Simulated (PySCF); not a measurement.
Vertical excitations of a molecule C₃H₆N₂Si from TDA-PBE/def2-SVPD in PySCF, as energy in eV (oscillator strength): 4.15 (0.002), 5.80 (0.002), 5.84 (0.005), 5.87 (0.020), 5.95 (0.001), 6.02 (0.035), 6.17 (0.023), 6.34 (0.057), 6.40 (0.086), 6.58 (0.124). Lowest triplet (TDA): 3.55 eV. Coordinates come from a ωB97X-D3(BJ)/def2-SVP optimisation. Other conformers were not sampled.

Problem. Identify the compound among the candidates.
(A) N#CC/C=N/[SiH3]
(B) C[SiH2]/N=C/C#N
(C) C#C/C=N\[SiH2]N
(D) N#C/C=C\[SiH2]N

Solution. A, N#CC/C=N/[SiH3]
